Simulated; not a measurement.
`[GeH3][NH][GeH3]` + `CSS` → `CS[S][GeH3]` + `[NH2][GeH3]`  (ligand exchange at a Ge–N bond)

Program: an electronic-structure code. Geometries: PBE0-D4/def2-TZVP. ΔE: electronic, gas phase. CBS: MP2 limit from def2 TZ/QZ plus the TZ coupled-cluster correction, frozen cores. DFT in def2-TZVPP. B3LYP here is the variant with VWN-RPA as its local correlation; programs differ in this. HSE06 is defined as in plane-wave codes. For Ge outer-core shells are correlated without core-valence functions, which leaves a few kJ/mol of doubt a bond. Scalar relativity is left out up to krypton. One conformer a species, not always the lowest.

Task: Is it downhill or uphill in electronic energy at CCSD(T)/CBS, and by how much? (Estimate.)

Result: the program gave: Downhill: ΔE = -40.2 kJ/mol.

Task: What do these levels give: BLYP-D4, r2SCANh-D4, B2PLYP, B3LYP, HSE06, BHLYP, LC-ωPBE, RPA@PBE/def2-TZVPP, MP2/def2-TZVPP, SCS-MP2/def2-TZVPP, HF/CBS(def2), MP2/CBS(def2)? (An estimate is asked.)

Result: Computed: BLYP-D4 -45.9, r2SCANh-D4 -45.4, B2PLYP -39.8, B3LYP -41.4, HSE06 -46.0, BHLYP -38.1, LC-ωPBE -38.2, RPA@PBE/def2-TZVPP -32.3, MP2/def2-TZVPP -39.2, SCS-MP2/def2-TZVPP -35.2, HF/CBS(def2) -31.1, MP2/CBS(def2) -42.9 kJ/mol.

Task: What do rigid-rotor, harmonic-oscillator terms from PBE0-D4/def2-TZVP frequencies (298.15 K, 1 bar) make of the CCSD(T)/CBS value? (Best estimate.)

Result: The calculation gave: ΔZPE = +6.2 kJ/mol, ΔH = -33.5 kJ/mol, ΔS = -6 J/(mol·K), ΔG = -31.7 kJ/mol.

Largest T1 diagnostic among the species: 0.012.

In def2-TZVPP, CCSD(T) changes the Hartree–Fock value by −4.5 kJ/mol (the triples alone add −1.9 kJ/mol) and MP2 changes it by −7.2 kJ/mol. From BLYP to BHLYP (50 % exact exchange), in def2-TZVPP and without D4, ΔE moves by +4.9 kJ/mol.

Wall-clock times of runs on species here (7 to 10 atoms): BLYP-D4/def2-TZVPP single point (4 runs), 1.1 to 2.1 s each on 2 to 4 threads; LC-wPBE/def2-TZVPP single point, 2.9 s on 4 threads; PBE0-D4/def2-TZVP relaxation (4 runs), 9 to 30 s each on 2 to 4 threads; PBE0-D4/def2-TZVP vibrational analysis (4 runs), 38 s to 2.3 min each on 2 to 4 threads. The processor was Arm Neoverse V1 (where recorded). Some hosts were shared with other jobs. The program was a development build.
